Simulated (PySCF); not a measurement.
Isomers of [C6H12OP]+ (charge +1). Theory: PBE0-D3(BJ)/def2-SVP geometry optimisation, gas phase (PySCF 2.14.0). One conformer each; no zero-point energy, no entropy. No frequencies were run at this level. Point groups hold within 0.08 Å.

Task: Order them by energy at this level, lowest first, and give relative energies in kcal/mol.
A. `[CH3:1][PH+:2]1[CH2:3][CH2:4][C:5](=[O:6])[CH2:7][CH2:8]1` (charge +1) with C1–P2–C3–C4 173°, P2–C3–C4–C5 -53°, C3–C4–C5–O6 -126°, C4–C5–C7–C8 -57°
B. `[CH3:1]/[CH:2]=[CH:3]\[PH2+:4][CH2:5][C:6]([CH3:7])=[O:8]` (charge +1) with C2–C3–P4–C5 109°, C3–P4–C5–C6 65°, P4–C5–C6–C7 180°

Result: A (0.0), B (26.2).

```tsv
SMILES	E (Eh)	E rel (kcal/mol)	dipole about centre of mass (D)	point group	A, B, C (MHz)
C[PH+]1CCC(=O)CC1	-651.40316	0.0	7.35	Cs	3419, 1165, 959.8
C/C=C\[PH2+]CC(C)=O	-651.36140	26.2	3.87	C1	3819, 796.3, 768.6
```

Task: How do the relative energies change in single points at PBE0/pcSseg-1 (no added dispersion term) on the same geometries?

Result: 
| SMILES | PBE0-D3(BJ)/def2-SVP (kcal/mol) | PBE0/pcSseg-1 (kcal/mol) | shift |
| --- | --- | --- | --- |
| C[PH+]1CCC(=O)CC1 | 0.0 | 0.0 | 0.0 |
| C/C=C\[PH2+]CC(C)=O | 26.2 | 23.5 | -2.7 |

Each column counts from its own lowest isomer. The order is unchanged; the largest shift is 2.7 kcal/mol.

Wall time of the runs with 20 atoms in the input: PBE0/pcSseg-1 NMR shielding (2 runs), 42 to 67 s each; PBE0-D3(BJ)/def2-SVP geometry optimisation (2 runs), 1.7 to 5.2 min each. They ran on one thread of Arm Neoverse V1 or Intel Xeon Platinum 8259CL. The times give a sense of scale, and aren't a controlled comparison. The hosts were shared with other jobs, which can slow a run.
